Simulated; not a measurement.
Values are calculated unless marked as measured or tabulated.
Species: the promethium ion Pm3+. Configuration: [Xe] 4f3.5 5f0.5 (fractional occupations, a model configuration). Level of theory: scalar-relativistic Kohn-Sham, PBEsol, spin-polarised, spherical densities, finite nucleus; open shells are filled with parallel spins first (spin-orbit coupling, left out, can overturn this in heavy ions); Fermi nuclear charge, rms radius 4.962 fm (a radial shooting solver on a logarithmic mesh with Libxc functionals).

Unscreened Slater integrals over Kohn-Sham orbitals (cm^-1). They are taken over the spin-up orbitals.

integral    value
F0(5f,5f)   44031
F2(5f,5f)   23589
F4(5f,5f)   15670
F6(5f,5f)   11567
F0(5f,4f)   57936
F2(5f,4f)  6922.9
F4(5f,4f)  2675.4
F6(5f,4f)  1642.3
G0(5f,4f)  2547.6
G2(5f,4f)  2501.4
G4(5f,4f)  1790.7
G6(5f,4f)  1346.4
F0(5f,5p)   55808
F2(5f,5p)   12696
G2(5f,5p)  3844.4
G4(5f,5p)  2721.9
F0(5f,5s)   56272
G3(5f,5s)  1715.7
F0(4f,4f)  226310
F2(4f,4f)  107500
F4(4f,4f)   67417
F6(4f,4f)   48490
F0(4f,5p)  148950
F2(4f,5p)   53648
G2(4f,5p)   28194
G4(4f,5p)   21943
F0(4f,5s)  164590
G3(4f,5s)   32302
F0(5p,5p)  125290
F2(5p,5p)   67916
F0(5p,5s)  132900
G1(5p,5s)   89570
F0(5s,5s)  142600

Derived for the open shells (J is the average intra-shell exchange parameter used in DFT+U). 4f: F4/F2 = 0.627, F6/F2 = 0.451, J = (286 F2 + 195 F4 + 250 F6)/6435 = 8705 cm^-1. 5f: F4/F2 = 0.664, F6/F2 = 0.490, J = (286 F2 + 195 F4 + 250 F6)/6435 = 1973 cm^-1.

Timing: the calculation behind this took 0.26 s of wall time on one thread (processor not recorded).
